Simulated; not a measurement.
All-electron atom: the ytterbium ion Yb3+ in [Xe] 4f13.

Calculated with a radial shooting solver on a logarithmic mesh with Libxc functionals: scalar-relativistic Kohn-Sham, PBEsol, spin-polarised, spherical densities, point nucleus; open shells are filled with parallel spins first (spin-orbit coupling, left out, can overturn this in heavy ions).

Energy parts (eV):
total: -382422.81
kinetic: 416786.95
electron-nucleus: -939338.72
Hartree: 147948.61
exchange-correlation: -7819.65

Orbitals (lengths in bohr, moments of r in powers of bohr; r(max) is where P^2 peaks):
| orbital | occ. | eigenvalue (eV) | r(max) |
|---|---|---|---|
| 1s up | 1 | -61255.52 | 0.01237 |
| 1s down | 1 | -61255.52 | 0.01237 |
| 2s up | 1 | -10406.64 | 0.07059 |
| 2s down | 1 | -10406.63 | 0.07059 |
| 2p up | 3 | -9176.181 | 0.05757 |
| 2p down | 3 | -9176.169 | 0.05757 |
| 3s up | 1 | -2372.383 | 0.1995 |
| 3s down | 1 | -2371.903 | 0.1995 |
| 3p up | 3 | -2001.556 | 0.1967 |
| 3p down | 3 | -2001.076 | 0.1966 |
| 3d up | 5 | -1549.998 | 0.1603 |
| 3d down | 5 | -1549.630 | 0.1603 |
| 4s up | 1 | -494.2614 | 0.4550 |
| 4s down | 1 | -493.3129 | 0.4550 |
| 4p up | 3 | -372.4274 | 0.4762 |
| 4p down | 3 | -371.4981 | 0.4762 |
| 4d up | 5 | -212.1321 | 0.4906 |
| 4d down | 5 | -211.2233 | 0.4906 |
| 4f up | 7 | -36.4418 | 0.4800 |
| 4f down | 6 | -35.6266 | 0.4804 |
| 5s up | 1 | -86.0402 | 1.061 |
| 5s down | 1 | -85.6221 | 1.062 |
| 5p up | 3 | -57.3004 | 1.210 |
| 5p down | 3 | -57.0013 | 1.212 |

The highest occupied level is 4f down at -35.627 eV. Spin moment in Bohr magnetons: 1. For comparison, the ionisation energy in NIST's Atomic Spectra Database is 43.61 eV (semi-empirical). In exact Kohn-Sham theory the highest level is minus the ionisation energy, but local and semilocal functionals leave it too shallow, through self-interaction and a potential that decays too fast; potentials with the right tail come closer.

Time and hardware: the calculation behind this took 0.31 s on one thread (processor not recorded).
